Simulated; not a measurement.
Cd4+, configuration [Kr] 4d8.

All-electron calculation, scalar-relativistic Kohn-Sham, PBE, spin-polarised, spherical densities, finite nucleus; open shells are filled with parallel spins first (spin-orbit coupling, left out, can overturn this in heavy ions); Fermi nuclear charge, rms radius 4.6087 fm. Program: a radial shooting solver on a logarithmic mesh with Libxc functionals.

Energy parts (eV):
total: -152117.244
kinetic: 158289.630
electron-nucleus: -365413.309
Hartree: 59158.786
exchange-correlation: -4152.352

Orbitals (lengths in bohr, moments of r in powers of bohr):
orbital  occ.  eigenvalue (eV)      <r^4>
1s up       1        -26579.65  4.065e-06
1s down     1        -26579.65  4.065e-06
2s up       1        -3993.568  0.0007173
2s down     1        -3993.098  0.0007172
2p up       3        -3589.139  0.0005148
2p down     3        -3588.782  0.0005147
3s up       1        -789.1061    0.03298
3s down     1        -788.8781    0.03294
3p up       3        -656.4575    0.03514
3p down     3        -656.1950    0.03509
3d up       5        -448.9553    0.03306
3d down     5        -448.5397    0.03299
4s up       1        -160.2917      1.093
4s down     1        -158.5395      1.092
4p up       3        -120.8409      1.581
4p down     3        -119.0520      1.586
4d up       5         -63.3206      4.110
4d down     3         -61.5919      4.240
5s up       0         -44.5377      36.03
5s down     0         -43.7329      37.30
5p up       0         -35.1886      61.33
5p down     0         -34.5604      63.71

The highest occupied level is 4d down at -61.592 eV. Spin moment in Bohr magnetons: 2. The spin density at the nucleus is -1.858 e/bohr^3 (1s -0.054, 2s -1.016, 3s 0.335, 4s -1.123). For comparison, the ionisation energy in NIST's Atomic Spectra Database is 68 eV (theoretical). In exact Kohn-Sham theory the highest level is minus the ionisation energy, but local and semilocal functionals leave it too shallow, through self-interaction and a potential that decays too fast; potentials with the right tail come closer. Summed over all electrons, <r^2> = 22.88 bohr^2, which gives a Langevin (diamagnetic) susceptibility term of -18.1 x 10^-6 cm^3/mol. The density falls to 0.001 e/bohr^3 at r = 2.85 bohr. The electron density at the nucleus is 1.637e+05 e/bohr^3 (large components only).

Run on one thread of a shared host, so times are rough (Arm Neoverse N1): 0.25 s of CPU time, 0.25 s wall, 14 iterations on 2189 mesh points.
